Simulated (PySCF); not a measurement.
Al(H)3(OMe2) (C2H9AlO), SMILES COC.[AlH3] (of its parts, which are bonded in the computed structure), neutral, multiplicity 1.

The structure is a stationary point at B3LYP-D3(BJ)/def2-SVP. The structure was generated by enumeration; whether it is a known compound was not checked.

Method: B3LYP/def2-TZVP (PySCF).

Symmetry labels are those of the subgroup Cs that the program uses (full group Cs).

Computed valence orbital energies around the gap with their symmetry:
| orbital | symmetry | energy (eV) |
|---|---|---|
| HOMO−7 | A' | -14.28 |
| HOMO−6 | A" | -12.05 |
| HOMO−5 | A" | -11.59 |
| HOMO−4 | A' | -11.35 |
| HOMO−3 | A' | -9.79 |
| HOMO−2 | A' | -9.17 |
| HOMO−1 | A" | -7.33 |
| HOMO | A' | -7.18 |
| LUMO | A' | -0.08 |
| LUMO+1 | A' | 0.72 |
| LUMO+2 | A" | 1.31 |
| LUMO+3 | A' | 1.36 |
